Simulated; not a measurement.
C₂H₄AlBZn. The species carries charge 0 and has multiplicity 1. The bonds changed during the relaxation, so this is another structure than the one it started from.

```xyz
9

B    -0.9284    0.5479    0.0051
C     0.0057    0.1999   -1.0920
C     0.9795   -0.2532   -1.7526
Zn    1.7739   -1.0516    0.0188
Al    0.0614   -0.3513    1.6960
H    -1.9382   -0.1061    0.1674
H    -0.8967    1.6583    0.4949
H     1.3749   -0.3019   -2.7506
H    -0.4321   -0.3420    3.2129
```

Question: What are the harmonic wavenumbers in cm⁻¹ at PBE0-D4/def2-TZVP (finite differences of forces, unscaled)? (An estimate is asked.)

Answer: Computed: 92, 150, 250, 264, 313, 354, 373, 441, 487, 562, 709, 730, 790, 841, 957, 1160, 1880, 1888, 2450, 2505, 3327.

Question: Is this a minimum?

Answer: Yes, all 21 modes are real.

Question: Give the ideal-gas thermochemistry at 298.15 K and 1 bar (rigid rotor, harmonic oscillator; point group Cs, symmetry number 1).

Answer: Zero-point energy 122.8 kJ/mol; H(298) − E = 144.6 kJ/mol; entropy 352.7 J/(mol·K), of which translation 169.7, rotation 114.5, vibration 68.6; G(298) − E = 39.5 kJ/mol. Modes under 100 cm⁻¹ are hindered rotations or soft bends, so the harmonic entropy is rough.

Question: And at 400, 500, 600, 800 and 1000 K?

Answer: 
```
T (K)  H − E (kJ/mol)  S (J/mol/K)  G − E (kJ/mol)
  400           157.2        388.9             1.7
  500           171.0        419.5           -38.8
  600           185.7        446.5           -82.1
  800           217.7        492.3          -176.2
 1000           251.9        530.4          -278.5
```

Question: Rotational constants (cm⁻¹)?

Answer: 0.1278, 0.08985, 0.05348.

Wall-clock times of runs on this molecule (9 atoms): PBE0-D4/def2-TZVP relaxation, 46 s; PBE0-D4/def2-TZVP vibrational analysis, 2.7 min. They ran on 4 threads (processor not recorded). The program was a development build.
